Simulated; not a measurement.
Reactions of CH3BO2, SMILES `BC(=O)O`.

Calculated with an electronic-structure code (gas phase, PBE0-D4/def2-TZVP geometries, no zero-point term in ΔE). CCSD(T)/CBS is the MP2 limit (def2-TZVPP, def2-QZVPP) plus CCSD(T) − MP2 in def2-TZVPP, frozen cores. This one scheme is used for every species. Functionals use def2-TZVPP. def2 core potentials past Kr. For Ga, Te outer-core shells are correlated without core-valence functions, which leaves a few kJ/mol of doubt a bond. Scalar relativity is left out up to krypton. One conformer a species, not always the lowest. Close contacts that the SMILES don't draw, and that count in the energies: O···B 1.66 Å in `BC(=O)N=C`.

```tsv
reaction	ωB97X-V (kJ/mol)	r2SCAN-D4 (kJ/mol)	PBE-D4 (kJ/mol)
`BC(=O)O` + `CC[SiH2][TeH]` → `CCBC(=O)O` + `[SiH3][TeH]`	-14	-14	-13
`BC(=O)O` + `C[CH]1[CH2][Al]1[CH3]` → `[BH2][Al]1[CH2][CH]1C` + `CC(=O)O`	29	13	7
`BC(=O)O` + `[SH][GaH][Cl]` → `B[S][GaH][Cl]` + `O=CO`	-81	-81	-82
`BC(=O)O` + `O[SiH2]S[SiH3]` → `BO[SiH2]S[SiH3]` + `O=CO`	-132	-127	-122
`BC(=O)O` + `C=N` → `BC(=O)N=C` + H₂O	34	20	12
```

(1) Give the CCSD(T)/CBS values in the same order. (Best estimate.)

Largest T1 diagnostic: 0.020, for `[BH2][Al]1[CH2][CH]1C`.

Results:

(1) Computed: -10, 25, -85, -132, 31 kJ/mol.

Wall times of runs on species here: CCSD(T)/def2-TZVPP single point (15 runs), 0.3 s to 6 min each. They ran on 2 to 4 threads of various AMD EPYC, Arm Neoverse and Intel Xeon processors (where recorded), plus one NVIDIA H100 GPU for one of the runs. Some shared hosts and GPUs; development build.
